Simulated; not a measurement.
Reactions of `FCC(=S)S`.

Isolated molecules relaxed with PBE0-D4/def2-TZVP; ΔE leaves out vibrations. CCSD(T)/CBS adds triple-zeta CCSD(T) − MP2 to the extrapolated MP2 energy (def2 sets, frozen cores). This one scheme is used for every species. Each species was taken in one conformer, which may not be the lowest.

(1) Order these by ΔE at CCSD(T)/CBS, lowest first. (An estimate is asked.)
A. `FCC(=S)S` + `[SiH3]S` → `FCC(=S)[SiH2]S` + H₂S
B. `FCC(=S)S` + `O[SiH2]F` → `FCO[SiH2]F` + `S=CS`
C. `FCC(=S)S` + `CCO` → `CCOC(=S)S` + `CF`

Largest T1 diagnostic: 0.018, for `S=CS`.

## Answers

(1) A (-16.4 kJ/mol), C (+6.0 kJ/mol), B (+35.9 kJ/mol).

Wall times of runs on species here: PBE0-D4/def2-TZVP vibrational analysis (8 runs), 2.9 s to 2.4 min each. They ran on 2 to 4 threads of Arm Neoverse V1 or Arm Neoverse V2 (where recorded). Some shared hosts; development build.
